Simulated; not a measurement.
Species: CBr4, SMILES `BrC(Br)(Br)Br` (charge 0, multiplicity 1).

Question: Give a relaxed geometry from the program with B3LYP-D3(BJ)/def2-TZVP.

Answer: The end point of this relaxation, a regular tetrahedron (CBr4 has no other conformers).
Z-matrix (Å, degrees):
```
C
Br 1 1.9535
Br 1 1.9535 2 109.47
Br 1 1.9535 2 109.47 3 120.00
Br 1 1.9535 2 109.47 3 -120.00
```
